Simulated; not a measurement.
`CC(F)BF` + `FBS` → `FBBF` + `CC(F)S`  (formal exchange of groups at a B–C bond)

Gas-phase electronic energies from the program, PBE0-D4/def2-TZVP geometries. CCSD(T)/CBS is the MP2 limit (def2-TZVPP, def2-QZVPP) plus CCSD(T) − MP2 in def2-TZVPP, frozen cores. This one scheme is used for every species. DFT in def2-TZVPP. B3LYP here is the variant with VWN-RPA as its local correlation; programs differ in this. Each species was taken in one conformer, which may not be the lowest.

`CC(F)BF`:

```xyz
10

C    -0.031    0.014   -1.184
C    -0.491   -0.240    0.240
F    -0.758   -1.601    0.399
B     0.547    0.244    1.317
F     0.840    1.534    1.350
H    -0.788   -0.326   -1.892
H     0.900   -0.516   -1.396
H     0.136    1.082   -1.339
H    -1.442    0.289    0.404
H     1.089   -0.479    2.101
```

`FBS`:

```xyz
5

F    -0.546    1.611    0.549
B    -0.346    0.341    0.239
S     1.163   -0.083   -0.634
H    -1.162   -0.474    0.545
H     0.892   -1.395   -0.699
```

`FBBF`:

Cartesian coordinates in Å:
```
F -1.896 -0.049 -0.103
B -0.649 -0.390 -0.400
B 0.669 0.395 0.360
F 1.234 -0.132 1.438
H -0.525 -1.238 -1.247
H 1.168 1.414 -0.048
```

`CC(F)S`:

Z-matrix (Å, degrees):
```
C
C 1 1.506
H 1 1.090 2 110.4
H 1 1.092 2 110.3 3 120.3
H 1 1.092 2 109.7 3 -120.3
F 2 1.384 1 108.6 3 176.4
S 2 1.800 1 114.3 3 -59.2
H 2 1.094 1 111.4 3 58.9
H 7 1.344 2 96.1 1 -45.3
```

(1) Is it downhill or uphill in electronic energy at CCSD(T)/CBS, and by how much? (Estimate.)

(2) What do these levels give: B3LYP-D4, ωB97M-V, PBE0, B3LYP, HF/CBS(def2), MP2/CBS(def2)? (An estimate is asked.)

Largest T1 diagnostic among the species: 0.014.

Results:

(1) Computed: Uphill: ΔE = +37.0 kcal/mol.

(2) The program gave: B3LYP-D4 37.1, ωB97M-V 38.0, PBE0 37.7, B3LYP 37.3, HF/CBS(def2) 37.3, MP2/CBS(def2) 38.0 kcal/mol.

Wall-clock times of runs on species here (5 to 10 atoms): PBE0-D4/def2-TZVPP single point (4 runs), 0.65 to 7 s each on 2 to 4 threads; wB97M-V/def2-TZVPP single point (4 runs), 2.2 to 20 s each on 2 to 4 threads; PBE0-D4/def2-TZVP vibrational analysis (3 runs), 15 s to 4.3 min each on 2 threads; CCSD(T)/def2-QZVPP single point, 3.1 min on 2 threads. They ran on Arm Neoverse V2 or Intel Xeon at 2.5 GHz (where recorded). Some hosts were shared with other jobs. The program was a development build.
